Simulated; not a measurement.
Gas-phase electronic energies from the program, PBE0-D4/def2-TZVP geometries. CCSD(T)/CBS is the MP2 limit (def2-TZVPP, def2-QZVPP) plus CCSD(T) − MP2 in def2-TZVPP, frozen cores. Functionals use def2-TZVPP. One conformer a species, not always the lowest.

Reaction (redistribution): `N[Si]([SiH3])(Cl)O[SiH3]` + `C[SiH]([SiH3])CF` → `FC[SiH]([SiH3])[SiH3]` + `CO[Si](N)([SiH3])Cl`

**Question.** Is it downhill or uphill in electronic energy at CCSD(T)/CBS, and by how much? (Estimate.)

**Answer.** The program gave: Uphill: ΔE = +191.5 kJ/mol.

**Question.** What do these levels give: PBE-D4, ωB97X-V, SCS-MP2/def2-TZVPP, MP2/def2-QZVPP, HF/CBS(def2), MP2/CBS(def2)? (An estimate is asked.)

**Answer.** Computed: PBE-D4 162.5, ωB97X-V 182.5, SCS-MP2/def2-TZVPP 199.0, MP2/def2-QZVPP 203.6, HF/CBS(def2) 206.4, MP2/CBS(def2) 204.1 kJ/mol.

Largest T1 diagnostic among the species: 0.013.

From PBE to PBE0 (25 % exact exchange), in def2-TZVPP and without D4, ΔE moves by +9.9 kJ/mol.

Wall times of runs on species here: PBE0-D4/def2-TZVP relaxation (4 runs), 13 to 61 s each. They ran on 2 to 4 threads of AMD EPYC 7R13 or AMD EPYC 9R45, plus one NVIDIA H100 GPU for 3 of the runs. Shared hosts and GPUs; development build.
